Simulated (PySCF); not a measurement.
C₃H₈SSi.
Z-matrix (Å and degrees, PBE0-D3(BJ)/def2-SVP geometry), rows numbered from 1:
```
Si
S   1  2.1441
C   2  1.8002  1   98.81
C   3  1.5023  2  120.85  1    71.12
C   4  1.4973  3   59.98  2   106.26
H   1  1.4947  2  111.36  3   -61.28
H   1  1.4948  2  111.35  3    59.79
H   1  1.4915  2  105.93  3   179.23
H   3  1.0948  2  113.65  1   -76.84
H   4  1.0933  3  117.30  5  -107.74
H   4  1.0935  3  117.59  5   109.05
H   5  1.0932  3  117.51  4  -109.39
H   5  1.0933  3  117.19  4   107.84
```

Computed, not measured: PBE0-D3(BJ)/def2-SVP geometry optimisation, gas phase (PySCF 2.14.0).

Masses are those of the commonest isotopes; rigid-rotor values at the optimised geometry. The values belong to one conformer with, in the numbering `[SiH3:1][S:2][CH:3]1[CH2:4][CH2:5]1`, Si1–S2–C3–C4 71°.

**Question.** Give the principal moments of inertia and the rotational constants in GHz.

**Answer.** Ia = 76.69, Ib = 268.14, Ic = 318.09 u·Å²; 505379 MHz·u·Å²/I gives 6590, 1885 and 1589 MHz, that is A = 6.5902, B = 1.8848, C = 1.5888 GHz.

**Question.** Classify the top.

**Answer.** An asymmetric top: κ = (2 × 1885 − 6590 − 1589)/(6590 − 1589) = -0.88.

**Question.** What does the inertial defect say?

**Answer.** Not planar: Δ = Ic − Ia − Ib = -26.74 u·Å². For a rigid frame Δ = −2 Σ m c², so Σ m c² = 13.37 u·Å² lies off the ab plane: 8.53 from hydrogen and 4.83 from heavier atoms. The atom farthest from that plane is 1.64 Å away.

**Question.** Give the other two planar moments, Paa and Pbb, and the rms extents of the mass along the axes.

**Answer.** Paa = Σ m a² = (Ib + Ic − Ia)/2 = 254.77 and Pbb = Σ m b² = (Ia + Ic − Ib)/2 = 63.32 u·Å². With the mass M = 104.01 u, the rms extents √(P/M) along a, b and c are 1.57, 0.78, 0.36 Å.

**Question.** Give the coordinates in the principal-axis frame, origin at the centre of mass.

**Answer.** The sense of each axis is arbitrary; atoms in the order of the calculation.
| atom | mass (u) | a (Å) | b (Å) | c (Å) |
| --- | --- | --- | --- | --- |
| Si1 | 27.977 | -1.885 | -0.509 | 0.012 |
| S2 | 31.972 | -0.336 | 0.969 | -0.103 |
| C3 | 12.000 | 1.028 | -0.009 | 0.550 |
| C4 | 12.000 | 1.628 | -1.127 | -0.254 |
| C5 | 12.000 | 2.375 | 0.159 | -0.086 |
| H6 | 1.008 | -1.567 | -1.697 | -0.837 |
| H7 | 1.008 | -2.088 | -0.976 | 1.417 |
| H8 | 1.008 | -3.123 | 0.156 | -0.486 |
| H9 | 1.008 | 1.002 | -0.127 | 1.638 |
| H10 | 1.008 | 1.187 | -1.334 | -1.233 |
| H11 | 1.008 | 1.973 | -2.012 | 0.288 |
| H12 | 1.008 | 3.246 | 0.185 | 0.574 |
| H13 | 1.008 | 2.439 | 0.825 | -0.951 |

**Question.** Predict some low-J microwave lines.

**Answer.** The dipole components are |μa| = 0.86 D, |μb| = 1.23 D, |μc| = 0.39 D. The squared components, which scale the intensities, stand as 0.49 : 1.00 : 0.10 (a : b : c). Some lines, for components of 0.1 D or more:

| type | branch | J(Ka,Kc) | MHz | lower level (cm⁻¹) |
| --- | --- | --- | --- | --- |
| b | R | 4(1,3) ← 3(2,2) | 777 | 1.343 |
| c | Q | 4(1,4) ← 4(0,4) | 3540 | 1.152 |
| c | Q | 3(1,3) ← 3(0,3) | 4025 | 0.693 |
| a | Q | 5(1,4) ← 5(1,5) | 4429 | 1.823 |
| a | R | 2(0,2) ← 1(0,1) | 6934 | 0.116 |
| c | R | 1(1,0) ← 0(0,0) | 8475 | 0.000 |
| a | R | 3(2,2) ← 2(2,1) | 10421 | 0.995 |
| b | R | 2(1,2) ← 1(0,1) | 11357 | 0.116 |
| c | R | 2(1,1) ← 1(0,1) | 12244 | 0.116 |
| b | Q | 5(2,3) ← 5(1,4) | 12863 | 1.971 |
| b | Q | 3(2,1) ← 3(1,2) | 13748 | 0.886 |
| a | R | 4(0,4) ← 3(0,3) | 13761 | 0.693 |
| c | Q | 4(3,2) ← 4(2,2) | 24111 | 1.813 |
| b | R | 5(2,4) ← 4(1,3) | 30444 | 1.369 |
| b | Q | 5(4,1) ← 5(3,2) | 33927 | 3.198 |
| b | R | 3(3,1) ← 2(2,0) | 34682 | 0.996 |
| b | R | 4(3,1) ← 3(2,2) | 38198 | 1.343 |
| b | R | 5(3,2) ← 4(2,3) | 41733 | 1.806 |
| b | Q | 5(5,0) ← 5(4,1) | 43653 | 4.330 |
| b | Q | 5(5,1) ← 5(4,2) | 43653 | 4.330 |
| b | R | 4(4,0) ← 3(3,1) | 47870 | 2.152 |
| b | R | 5(4,2) ← 4(3,1) | 51345 | 2.617 |

**Question.** Estimate the classical rotational partition function at 10 K, 50 K and 100 K.

**Answer.** Point group C1, symmetry number σ = 1; q = (√π/σ)·√((kT/h)³/(ABC)), k/h = 20836.6 MHz/K: 1200 at 10 K, 13400 at 50 K, 37900 at 100 K.

PBE0-D3(BJ)/def2-SVP frequencies: not computed here. These are rigid-rotor constants of the computed structure; measured ground-state constants (B0) also hold zero-point vibration. A rigid rotor knows nothing of internal rotation, which can split or shift real lines.

Time and hardware: the PBE0-D3(BJ)/def2-SVP geometry optimisation behind this (13 atoms in its input) needed 29 s of wall time on one thread of Arm Neoverse V1, with a peak memory of 0.51 GiB. The host was shared with other jobs.
